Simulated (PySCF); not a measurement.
Polarisability and C₆ of Ra (radium, neutral)

[Rn] 7s2, closed-shell 1S. Computed with PySCF 2.14 in ANO-RCC-VTZP, with scalar relativity by spin-free X2C-1e. Coupled (time-dependent) response in atomic units; α is the mean over directions. The basis has no added diffuse functions, which lowers α and C₆.

| method | mean α (bohr³) | C₆ (like pair) | S(−4) |
| --- | --- | --- | --- |
| PBEsol | 238.6 | 4662 | 23280 |

S(−4) is the Cauchy moment in α(ω) = α(0) + S(−4) ω² + …

Reference α: 246 ± 4 bohr³ (recommended; Schwerdtfeger and Nagle, table of static dipole polarizabilities (2023 update)).

α(iu) at PBEsol:

```csv
u (hartree),α(iu) (bohr³)
0,238.6
0.0500,192.4
0.100,124.2
0.200,56.84
0.300,33.75
0.500,17.95
0.750,11.00
1.00,7.677
1.50,4.489
2.00,3.002
3.00,1.654
5.00,0.7362
```

A single London oscillator, α(iu) = α/(1 + u²/ω²), gives C₆ = (3/4) ω α². Matching the computed C₆ needs ω = 4 × 4662 / (3 × 238.6²) = 0.109 hartree.

Spin-orbit coupling, which splits the p, d and f shells strongly at this Z, is absent.
